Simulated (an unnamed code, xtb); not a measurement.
One start, two levels: [germylsilane]+ (intended: bonds 3 Ge–H, 1 Ge–Si, 3 H–Si), flat 2D drawing taken as the geometry.

```xyz
8

Si     0.0616    -0.8603     0.7897
Ge    -0.0613     0.8528    -0.7827
H      0.1389    -1.9369     1.7779
H     -1.3270    -0.6083     1.1727
H      1.4514    -1.1124     0.4064
H     -0.1407     1.9594    -1.7985
H      1.3642     0.5942    -1.1759
H     -1.4873     1.1115    -0.3894
```
Charge +1, spin multiplicity 2.

With GFN2-xTB as run in xtb 6.7.1 the first stationary point (first-order saddle, 65i cm⁻¹; C3v) lies 263.9 kJ/mol below the start; after following the imaginary mode down by a further 1.07 kJ/mol, the intended bonds are there; point group C3.

Q: What does r2SCAN/def2-TZVP, unrestricted as run in the unnamed code give from the same start?

A: A different structure: the first stationary point (no bound minimum reached, the pieces drift apart (imaginary modes left, in cm⁻¹: 26i, 14i, 13i; the symmetry of the start may hold them in an orientation that does not bind)) lies 368.2 kJ/mol below the start; it ends as separated H3Si + GeH3 (closest contact H5···H7 15.0 Å, total charge +1); point group C2v.
Distances (Å): Si1–H3 1.469, Si1–H4 1.469, Si1–H5 1.469, Ge2–H6 1.515, Ge2–H7 1.515, Ge2–H8 1.515; angles (°): H3–Si1–H4 120.1, H3–Si1–H5 120.1, H4–Si1–H5 119.8, H6–Ge2–H7 120.1, H6–Ge2–H8 120.1, H7–Ge2–H8 119.8; closest contact between the pieces: H5···H7 15.04. GFN2-xTB: This xTB method has no spin polarisation; the multiplicity only sets the occupations.
GFN2-xTB: At the first point: The run left the plane of its flat start without a push: numerical noise or an electronic solution of lower symmetry broke it.
r2SCAN: Another start of this set ends 76.8 kJ/mol lower at this level (the intended structure, bonds 3 Ge–H, 1 Ge–Si, 3 H–Si; C3v).
r2SCAN: <S²> = 0.76.
r2SCAN: The dipole (12.6 D) is far too small for the charge to sit on one piece: it is shared between the two, as is typical of the delocalisation error of semilocal functionals. This puts the separated pair too low in energy and makes the pieces repel, so its height above the intended structure is not a dissociation energy.
r2SCAN: Distances between the pieces and their soft modes are only loosely converged. Bonds are judged by distance (1.2 times the sum of covalent radii, 1.32 for bridging hydrogen, 1.5 where pieces are held stiffly; atoms across a flat four-ring of two O, N, S or halogen bridges, and doubly bridged s-block atoms, are not joined).
